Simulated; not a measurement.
Reactions of `CC#CO`.

Computed with an electronic-structure code on PBE0-D4/def2-TZVP structures; ΔE is electronic, products minus reactants. CCSD(T)/CBS adds triple-zeta CCSD(T) − MP2 to the extrapolated MP2 energy (def2 sets, frozen cores). This one scheme is used for every species. Functionals use def2-TZVPP. Each species was taken in one conformer, which may not be the lowest.

```
                                 reaction  PBE-D4 (kcal/mol)  CCSD(T)/CBS(def2) (kcal/mol)
    `CC#CO` + `NC#CO` → `COC#CN` + `C#CO`               14.5                          13.5
`CC#CO` + `C[SiH3]` → `CC#C[SiH2]C` + H₂O              -31.3                         -37.1
        `CC#CO` + `C=N` → `C=NC#CC` + H₂O              -15.9                         -14.8
      `CC#CO` + `CCCO` → `CCCOC` + `C#CO`               13.6                          12.8
      `CC#CO` + `C=CS` → `C=CSC#CO` + CH₄               -3.0                          -0.2
```

Largest T1 diagnostic: 0.014, for `C=CSC#CO`.

Wall times of runs on species here: PBE0-D4/def2-TZVP vibrational analysis (12 runs), 0.8 s to 6.1 min each. They ran on 2 to 4 threads of various Arm Neoverse and Intel Xeon processors (where recorded). Some shared hosts; development build.
